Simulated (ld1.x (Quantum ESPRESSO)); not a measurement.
## francium: TM pseudisation with PBE, scalar-relativistic reference atom.

The input file (ld1.x (Quantum ESPRESSO) 7.5):

```
&input
   title='Fr', zed=87., rel=1, dft='PBE', iswitch=3,
   config='[Rn] 6d0 7s0.5 7p0',
   nld=3, rlderiv=4.55, eminld=-2.0, emaxld=5.0, deld=0.02
 /
 &inputp
   pseudotype=2, tm=.true., lloc=-2, rcloc=3.60,
   nlcc=.true., rcore=1.75,
   file_pseudopw='Fr.UPF', file_wfcaegen='ae.wfc', file_wfcncgen='nc.wfc', file_beta='beta', file_chi='chi'
 /
3
7S  1  0   0.50   0.00  3.55  3.55  0.0
7P  2  1   0.00   0.00  3.95  3.95  0.0
6D  3  2   0.00   0.00  4.20  4.20  0.0
 &test
   configts(1)='6d0 7s0.5 7p0'
 /
```

Command:

```bash
ld1.x < Fr.in > Fr.out
```

Output (shortened: banner, matrices, multipoles, cross overlaps and the repeated all-electron block are left out):

```
Program LD1 v.7.5
     --------------------------- All-electron run ----------------------------

     Fr
     scalar relativistic calculation

     atomic number is 87.00
     dft =PBE   lsd =0 sic =0 latt =0  beta=0.20 tr2=1.0E-14
     Exchange-correlation= PBE
                           (   1   4   3   4   0   0   0)
     mesh =1287 r(mesh) = 100.39294 a.u. xmin = -7.00 dx = 0.01250
     1 Ry =  13.60569312 eV, c = 137.03599908

     n l     nl                  e(Ry)          e(Ha)          e(eV)
     1 0     1S 1( 2.00)     -7454.4388     -3727.2194   -101422.8072
     2 0     2S 1( 2.00)     -1363.8279      -681.9139    -18555.8236
     2 1     2P 1( 6.00)     -1152.3056      -576.1528    -15677.9160
     3 0     3S 1( 2.00)      -336.5534      -168.2767     -4579.0425
     3 1     3P 1( 6.00)      -276.9691      -138.4845     -3768.3563
     4 0     4S 1( 2.00)       -81.5661       -40.7831     -1109.7638
     4 1     4P 1( 6.00)       -62.0735       -31.0367      -844.5525
     3 2     3D 1(10.00)      -220.9547      -110.4773     -3006.2415
     5 0     5S 1( 2.00)       -16.4839        -8.2419      -224.2743
     5 1     5P 1( 6.00)       -10.7332        -5.3666      -146.0320
     4 2     4D 1(10.00)       -41.0021       -20.5010      -557.8614
     6 0     6S 1( 2.00)        -2.2738        -1.1369       -30.9361
     5 2     5D 1(10.00)        -4.4177        -2.2089       -60.1062
     4 3     4F 1(14.00)       -18.1295        -9.0648      -246.6649
     6 1     6P 1( 6.00)        -1.0775        -0.5388       -14.6605
     6 2     6D 1( 0.00)        -0.1465        -0.0732        -1.9928
     7 0     7S 1( 0.50)        -0.2944        -0.1472        -4.0060
     7 1     7P 1( 0.00)        -0.1475        -0.0737        -2.0062

     final scf error:  4.1E-15 reached in  24 iterations

     Etot =  -48517.095869 Ry,  -24258.547934 Ha, -660108.717607 eV

     Ekin =   55907.652193 Ry,   27953.826097 Ha,  760662.358970 eV
     Encl = -121903.764081 Ry,  -60951.882040 Ha,-1658585.204621 eV
     Eh   =   18334.664980 Ry,    9167.332490 Ha,  249455.825227 eV
     Exc  =    -855.648961 Ry,    -427.824480 Ha,  -11641.697183 eV

     normalization and overlap integrals

     s(1S/1S) =  1.000000  <r> =   0.0148  <r2> =    0.0003  r(max) =   0.0090
     s(2S/2S) =  1.000000  <r> =   0.0622  <r2> =    0.0046  r(max) =   0.0528
     s(2P/2P) =  1.000000  <r> =   0.0572  <r2> =    0.0040  r(max) =   0.0443
     s(3S/3S) =  1.000000  <r> =   0.1604  <r2> =    0.0295  r(max) =   0.1491
     s(3P/3P) =  1.000000  <r> =   0.1635  <r2> =    0.0310  r(max) =   0.1491
     s(4S/4S) =  1.000000  <r> =   0.3501  <r2> =    0.1382  r(max) =   0.3317
     s(4P/4P) =  1.000000  <r> =   0.3751  <r2> =    0.1597  r(max) =   0.3531
     s(3D/3D) =  1.000000  <r> =   0.1484  <r2> =    0.0258  r(max) =   0.1220
     s(5S/5S) =  1.000000  <r> =   0.7497  <r2> =    0.6283  r(max) =   0.7023
     s(5P/5P) =  1.000000  <r> =   0.8475  <r2> =    0.8069  r(max) =   0.7859
     s(4D/4D) =  1.000000  <r> =   0.3914  <r2> =    0.1764  r(max) =   0.3576
     s(6S/6S) =  1.000000  <r> =   1.7615  <r2> =    3.4793  r(max) =   1.5826
     s(5D/5D) =  1.000000  <r> =   1.0341  <r2> =    1.2212  r(max) =   0.9018
     s(4F/4F) =  1.000000  <r> =   0.3972  <r2> =    0.1863  r(max) =   0.3156
     s(6P/6P) =  1.000000  <r> =   2.2500  <r2> =    5.7414  r(max) =   1.9330
     s(6D/6D) =  1.000000  <r> =   5.0746  <r2> =   31.2468  r(max) =   3.6114
     s(7S/7S) =  1.000000  <r> =   5.0807  <r2> =   29.1838  r(max) =   4.3562
     s(7P/7P) =  1.000000  <r> =   7.2725  <r2> =   59.6473  r(max) =   6.2594

     ------------------------ End of All-electron run ------------------------

     --------------------- Generating NC pseudopotential ---------------------

      Generating local potential from pseudized AE potential:
      Matching radius rcloc =   3.6000
      Enforcing V''(0)=0 (lloc=-2)

      Local pseudo, rcloc= 3.611 Estimated cut-off energy=     2.52 Ry

      Computing core charge for nlcc:

       r > 1.77 : true rho core
       r < 1.77 : rho core = a sin(br)/r    a=   5.34  b=   1.34

      Integrated core pseudo-charge :  12.88

      Wfc   7S  rcut= 3.522  Using Troullier-Martins method

      Wfc   7P  rcut= 3.991  Using Troullier-Martins method

      Wfc   6D  rcut= 4.196  Using Troullier-Martins method

     ------------------- End of pseudopotential generation -------------------

     Computing logarithmic derivative in   4.55107
     Computing logarithmic derivative in   4.55107
     Computing the partial wave expansion
     R is outside the sphere for l=    0 j= 0.00
     R is outside the sphere for l=    1 j= 0.00
     R is outside the sphere for l=    2 j= 0.00

     ---------------------- Testing the pseudopotential ----------------------

     Fr
     scalar relativistic calculation

     atomic number is 87.00   valence charge is  1.00
     dft =PBE   lsd =0 sic =0 latt =0  beta=0.20 tr2=1.0E-14
     mesh =1287 r(mesh) = 100.39294 xmin = -7.00 dx = 0.01250

     n l     nl             e AE (Ry)        e PS (Ry)    De AE-PS (Ry)
     3 2     6D   1( 0.00)       -0.14647       -0.14647       -0.00000
     1 0     7S   1( 0.50)       -0.29443       -0.29443       -0.00000
     2 1     7P   1( 0.00)       -0.14746       -0.14746       -0.00000

     eps = 4.0E-18  iter =  3

     Etot =  -48517.095869 Ry,  -24258.547934 Ha, -660108.717607 eV
     Etotps =   -12.207433 Ry,      -6.103717 Ha,    -166.090589 eV

     Ekin =       0.054316 Ry,       0.027158 Ha,       0.739000 eV
     Encl =      -0.218697 Ry,      -0.109348 Ha,      -2.975521 eV
     Ehrt =       0.044265 Ry,       0.022133 Ha,       0.602260 eV
     Ecxc =     -12.155150 Ry,      -6.077575 Ha,    -165.379244 eV
     (Ecc =     -12.022694 Ry,      -6.011347 Ha,    -163.577080 eV)
     Epseu=       0.067833 Ry,       0.033917 Ha,       0.922916 eV

     ---------------------- End of pseudopotential test ----------------------
```

Generation and configuration tests took about 3.3 s on one core of a shared server CPU.

Transferability test of the new file with ld1.x, input:

```
&input
   title='Fr', zed=87., rel=1, dft='PBE', iswitch=2,
   config='[Rn] 6d0 7s0.5 7p0'
 /
 &test
   file_pseudo='Fr.UPF', nconf=5,
   configts(1)='6d0 7s0.5 7p0',
   configts(2)='6d0 7s1 7p0',
   configts(3)='6d0 7s0 7p1',
   configts(4)='6d1 7s0 7p0',
   configts(5)='6d0.5 7s0.5 7p0'
 /
```

```bash
ld1.x < Fr.test.in > Fr.test.out
```

Pseudopotential blocks of its output, shortened (energy terms left out):

```
     ---------------------- Testing the pseudopotential ----------------------

     n l     nl             e AE (Ry)        e PS (Ry)    De AE-PS (Ry)
     3 2     6D   1( 0.00)       -0.14647       -0.14647       -0.00000
     1 0     7S   1( 0.50)       -0.29443       -0.29443       -0.00000
     2 1     7P   1( 0.00)       -0.14746       -0.14746       -0.00000

     eps = 3.7E-16  iter =  1

     Etot =  -48517.095869 Ry,  -24258.547934 Ha, -660108.717608 eV
     Etotps =   -12.207433 Ry,      -6.103717 Ha,    -166.090589 eV

     ---------------------- End of pseudopotential test ----------------------

          ---------------------- Testing the pseudopotential ----------------------

     n l     nl             e AE (Ry)        e PS (Ry)    De AE-PS (Ry)
     3 2     6D   1( 0.00)       -0.01618       -0.01583       -0.00035
     1 0     7S   1( 1.00)       -0.15944       -0.15903       -0.00041
     2 1     7P   1( 0.00)       -0.04450       -0.04511        0.00061

     eps = 5.3E-16  iter =  7

     Etot =  -48517.208602 Ry,  -24258.604301 Ha, -660110.251427 eV
     Etotps =   -12.319982 Ry,      -6.159991 Ha,    -167.621892 eV
     dEtot_ae =      -0.112734 Ry
     dEtot_ps =      -0.112549 Ry,   Delta E=      -0.000185 Ry

     ---------------------- End of pseudopotential test ----------------------

          ---------------------- Testing the pseudopotential ----------------------

     n l     nl             e AE (Ry)        e PS (Ry)    De AE-PS (Ry)
     3 2     6D   1( 0.00)       -0.07445       -0.07588        0.00144
     1 0     7S   1( 0.00)       -0.21564       -0.21704        0.00140
     2 1     7P   1( 1.00)       -0.09354       -0.09373        0.00019

     eps = 7.5E-15  iter = 10

     Etot =  -48517.090508 Ry,  -24258.545254 Ha, -660108.644678 eV
     Etotps =   -12.201838 Ry,      -6.100919 Ha,    -166.014470 eV
     dEtot_ae =       0.005360 Ry
     dEtot_ps =       0.005595 Ry,   Delta E=      -0.000234 Ry

     ---------------------- End of pseudopotential test ----------------------

          ---------------------- Testing the pseudopotential ----------------------

     n l     nl             e AE (Ry)        e PS (Ry)    De AE-PS (Ry)
     3 2     6D   1( 1.00)       -0.04481       -0.04498        0.00018
     1 0     7S   1( 0.00)       -0.18510       -0.18541        0.00031
     2 1     7P   1( 0.00)       -0.07113       -0.07205        0.00092

     eps = 1.5E-15  iter = 12

     Etot =  -48517.067018 Ry,  -24258.533509 Ha, -660108.325081 eV
     Etotps =   -12.178257 Ry,      -6.089128 Ha,    -165.693622 eV
     dEtot_ae =       0.028850 Ry
     dEtot_ps =       0.029177 Ry,   Delta E=      -0.000326 Ry

     ---------------------- End of pseudopotential test ----------------------

          ---------------------- Testing the pseudopotential ----------------------

     n l     nl             e AE (Ry)        e PS (Ry)    De AE-PS (Ry)
     3 2     6D   1( 0.50)       -0.03218       -0.03213       -0.00005
     1 0     7S   1( 0.50)       -0.17401       -0.17400       -0.00001
     2 1     7P   1( 0.00)       -0.05901       -0.05977        0.00076

     eps = 8.1E-15  iter =  8

     Etot =  -48517.137554 Ry,  -24258.568777 Ha, -660109.284763 eV
     Etotps =   -12.248884 Ry,      -6.124442 Ha,    -166.654559 eV
     dEtot_ae =      -0.041685 Ry
     dEtot_ps =      -0.041451 Ry,   Delta E=      -0.000234 Ry

     ---------------------- End of pseudopotential test ----------------------
```
